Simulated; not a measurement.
Sc V, 17 electrons, occupied as [Ne] 3s2 3p5.

Calculated with a radial shooting solver on a logarithmic mesh with Libxc functionals: Dirac Kohn-Sham, PBE, spin-unpolarised, spherical densities, finite nucleus; open shells fill j = l - 1/2 first; Fermi nuclear charge, rms radius 3.5459 fm.

Energy parts (hartree):
part                       energy
total                  -759.71620
kinetic                 766.53772
electron-nucleus      -1772.17330
Hartree                 283.28505
exchange-correlation    -37.36567

Orbitals (lengths in bohr, moments of r in powers of bohr; <r^-3> diverges for s and p1/2; r(90%) holds 90 % of the orbital's charge):
orbital	occ.	eigenvalue (hartree)	<1/r>	<r^-3>	r(90%)	<r^2>	small-component weight
1s1/2	2	-163.6615	20.77	-	0.130	0.007176	5.65e-03
2s1/2	2	-19.49550	4.311	-	0.534	0.1393	9.67e-04
2p1/2	2	-16.45062	4.239	-	0.503	0.1154	9.45e-04
2p3/2	4	-16.27971	4.190	220.4	0.507	0.1172	9.36e-04
3s1/2	2	-3.88208	1.362	-	1.53	1.220	2.11e-04
3p1/2	2	-3.07793	1.259	-	1.64	1.370	1.87e-04
3p3/2	3	-3.05636	1.250	27.98	1.65	1.385	1.85e-04
3d3/2	0	-1.83831	1.023	2.488	1.96	1.788	1.28e-04
3d5/2	0	-1.83621	1.021	2.467	1.96	1.792	1.28e-04
4s1/2	0	-1.31600	0.5497	-	3.53	6.858	5.88e-05

The highest occupied level is 3p3/2 at -83.168 eV. The density falls to 0.001 e/bohr^3 at r = 2.59 bohr. For comparison, the ionisation energy in NIST's Atomic Spectra Database is 91.95 eV (semi-empirical). In exact Kohn-Sham theory the highest level is minus the ionisation energy, but local and semilocal functionals leave it too shallow, through self-interaction and a potential that decays too fast; potentials with the right tail come closer.

Beside tabulated values, note that spin-unpolarised runs miss the spin-polarisation part of the exchange energy of open shells.

Run time: the calculation behind this took 0.06 s of wall time on one thread (processor not recorded).
